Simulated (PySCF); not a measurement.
Isomers or forms in the set C2B10H12. Isolated molecules, 0 K electronic values unless said otherwise. Each species was relaxed from one start; no search for lower structures was made at this level.

The dipole moment from two functionals at the same geometries (B3LYP-D3(BJ)/def2-SVP), both in PySCF: PBE-D3(BJ)/def2-SVP and CAM-B3LYP-D3(BJ)/def2-SVP. 

| species | PBE-D3(BJ)/def2-SVP (D) | CAM-B3LYP-D3(BJ)/def2-SVP (D) |
|---|---|---|
| ortho-carborane | 4.25 | 4.40 |
| meta-carborane | 2.66 | 2.76 |
| para-carborane | 0.00 | 0.00 |

Over these rows, drawn at random from the members with no instability flagged (it was tested for open shells, ions and some series alone), PBE minus CAM-B3LYP-D3(BJ): mean -0.08 D, from -0.15 D to 0.00 D.
